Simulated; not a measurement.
Reaction (substitution at a C–C bond): `[F][In]([F])[O]CC(F)(F)F` + `OB(O)[TeH]` → `OB(O)[Te]C(F)(F)F` + `C[O][In]([F])[F]`

Isolated molecules relaxed with PBE0-D4/def2-TZVP; ΔE leaves out vibrations. CCSD(T)/CBS is the MP2 limit (def2-TZVPP, def2-QZVPP) plus CCSD(T) − MP2 in def2-TZVPP, frozen cores. DFT in def2-TZVPP. def2 core potentials past Kr. For In, Te outer-core shells are correlated without core-valence functions, which leaves a few kJ/mol of doubt a bond. Each species was taken in one conformer, which may not be the lowest. Close contacts that the SMILES don't draw, and that count in the energies: F···In 2.52 Å in `[F][In]([F])[O]CC(F)(F)F`.

| level | ΔE (kcal/mol) |
| --- | --- |
| PBE0-D4 | 11.5 |
| ωB97X-V | 12.5 |
| r2SCAN | 11.9 |
| SCS-MP2/def2-TZVPP | 12.2 |
| CCSD/def2-TZVPP | 14.2 |
| HF/def2-QZVPP | 17.2 |
| MP2/def2-QZVPP | 11.9 |
| SCS-MP2/def2-QZVPP | 12.0 |

Q: What does CCSD(T)/CBS give? (Estimate.)

A: The calculation gave: +12.7 kcal/mol. The listed levels differ from it by -1.2, -0.2, -0.8, -0.5, 1.5, 4.5, -0.8, -0.7 kcal/mol.

Largest T1 diagnostic among the species: 0.017.

From PBE to PBE0 (25 % exact exchange), in def2-TZVPP and without D4, ΔE moves by +3.6 kcal/mol. In def2-TZVPP, CCSD(T) changes the Hartree–Fock value by −3.8 kcal/mol (the triples alone add −0.9 kcal/mol) and MP2 changes it by −4.8 kcal/mol.

CCSD(T)/CBS has its own doubt, a few kJ/mol and more with outer-core shells, so smaller differences from it don't rank the levels.

Wall times of runs on species here (7 to 11 atoms): PBE0-D4/def2-TZVPP single point (4 runs), 1.7 to 4 s each on 2 to 4 threads, plus one NVIDIA H100 GPU for 2 of the runs; PBE0-D4/def2-TZVP vibrational analysis (3 runs), 92 s to 2.9 min each on 2 to 4 threads, plus one NVIDIA H100 GPU for one of the runs. The processor was AMD EPYC 7R13 (where recorded). Some hosts and some GPUs were shared, and the program was a development build.
